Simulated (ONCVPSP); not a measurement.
**revPBE ONCV dataset for germanium, scalar-relativistic all-electron reference.**

- Element: germanium (Ge)
- Generator: ONCVPSP 4.0.1
- Type: optimised norm-conserving Vanderbilt (ONCV)
- Functional: revPBE
- Relativity: scalar-relativistic
- Frozen core: [Ar] 3d10
- Valence charge: 4
- Reference configuration: 4s1 4p3
- Partial waves: 4s: rc 1.55 bohr, ncon 4, nbas 8, qcut 5.4 1/bohr, 2 projectors, debl 3.9 Ha; 4p: rc 2.40 bohr, ncon 4, nbas 8, qcut 3.2 1/bohr, 2 projectors, debl 1.6 Ha
- Local potential: polynomial inside 1.20 bohr (lpopt 1, dvloc0 1 Ha)
- Core correction: Teter function, fcfact 3.25, rcfact 1.05

All-electron outer shells of the reference configuration (revPBE, scalar-relativistic, ld1.x):

```json
{"shell": "3p", "level (eV)": "-117.42", "outermost node (bohr)": "0.23", "outermost maximum (bohr)": "0.54"}
{"shell": "3d", "level (eV)": "-31.01", "outermost node (bohr)": "–", "outermost maximum (bohr)": "0.50"}
{"shell": "4s", "level (eV)": "-12.61", "outermost node (bohr)": "0.77", "outermost maximum (bohr)": "1.73"}
{"shell": "4p", "level (eV)": "-4.55", "outermost node (bohr)": "0.82", "outermost maximum (bohr)": "2.19"}
```

(1) Is a potential produced?

Results:

(1) No. ONCVPSP 4.0.1 stopped with "ERROR pspot: first pseudo wave function has node, program will stop": the optimised pseudo-wave of the first projector has a node, so the radial equation cannot be inverted for a potential. It happened in the s channel.

Run time: the ONCVPSP run behind this lasted 0.21 s of wall time on one thread (processor not recorded).
